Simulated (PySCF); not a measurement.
# Mayer bond orders and bond lengths

Compound: B(PH3)Me3, C3H12BP.
Z-matrix (Å and degrees, PBE0-D3(BJ)/def2-SVP geometry), rows numbered from 1:
```
B 
P   1  2.0251
H   2  1.4188  1  117.67
H   2  1.4190  1  118.32  3  -119.43
H   2  1.4190  1  118.97  3   119.98
C   1  1.6214  2  104.36  3   179.08
H   6  1.1049  1  107.30  2  -179.92
H   6  1.1039  1  114.21  2    62.73
H   6  1.1038  1  114.46  2   -62.31
C   1  1.6226  2  103.51  3    59.02
H  10  1.1049  1  107.24  2  -179.87
H  10  1.1039  1  114.35  2    62.68
H  10  1.1039  1  114.40  2   -62.45
C   1  1.6223  2  103.90  3   -60.86
H  14  1.1036  1  114.46  2    61.92
H  14  1.1037  1  114.16  2   -63.03
H  14  1.1049  1  107.33  2   179.47
```

Bond orders from the PBE0/pcSseg-1 density (PySCF). Isolated species at its PBE0-D3(BJ)/def2-SVP geometry, gas phase.

Task: Set the Mayer orders of the bonds between heavy atoms beside their lengths.

Result: 
```csv
bond,length (Å),Mayer order
B1–P2,2.025,0.647
B1–C6,1.621,1.016
B1–C10,1.623,1.012
B1–C14,1.622,1.014
```

Task: And the bonds to hydrogen?

Result: H–P: 0.94 (3 bonds); C–H: 0.96 to 0.97 (9 bonds).

Task: Sum the orders of all bonds at each heavy atom with more than one neighbour.

Result: B1 3.689, P2 3.472, C6 3.903, C10 3.899, C14 3.901. Orders between atoms that aren't bonded are not in these sums.

Mayer orders depend on the basis set.

Run time: the PBE0/pcSseg-1 NMR shielding run behind this (17 atoms in its input) took 22 s of wall time on one thread of Arm Neoverse V1, with a peak memory of 0.8 GiB. The host was shared, so the time is rough.
